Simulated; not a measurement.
Results of a calculation; reference values are marked as such.
Rf II, configuration [Rn] 5f14 6d1 7s2 (the NIST ground configuration). Code: a radial shooting solver on a logarithmic mesh with Libxc functionals. Model: scalar-relativistic Kohn-Sham, BLYP, spin-unpolarised, spherical densities, finite nucleus; Fermi nuclear charge, rms radius 5.95 fm (estimated from 0.836 A^(1/3) + 0.57 fm).

Radial electron density D(r) = 4 pi r^2 rho(r):

```
   r/bohr * D(r) (the largest magnitude, 209, reaches the edge; | marks zero)
0.0005686 |     *
0.0007894 |        *
 0.001096 |            *
 0.001521 |                 *
 0.002095 |                       *
 0.002908 |                              *
 0.004037 |                                    *
 0.005559 |                                        *
 0.007717 |                                        *
  0.01071 |                                     *
  0.01487 |                                   *
  0.02048 |                                         *
  0.02843 |                                                    *
  0.03947 |                                                      *
  0.05479 |                                             *
  0.07545 |                                               *
   0.1047 |                                                      *
   0.1454 |                                        *
   0.2018 |                                      *
    0.278 |                                     *
   0.3859 |                  *
   0.5357 |               *
   0.7377 |           *
    1.024 |      *
    1.422 |  *
    1.973 |*
    2.718 *
    3.772 *
    5.237 *
     7.27 *
```

D(r) has 5 maxima, at r = 0.00652, 0.0350, 0.101, 0.241, 0.549 bohr, and minima at 0.0141, 0.0623, 0.173, 0.479 bohr, inside which lie 1.80, 10.66, 30.29, 63.31 electrons.

Cost: the calculation behind this took 0.26 s of wall time on one thread (processor not recorded).
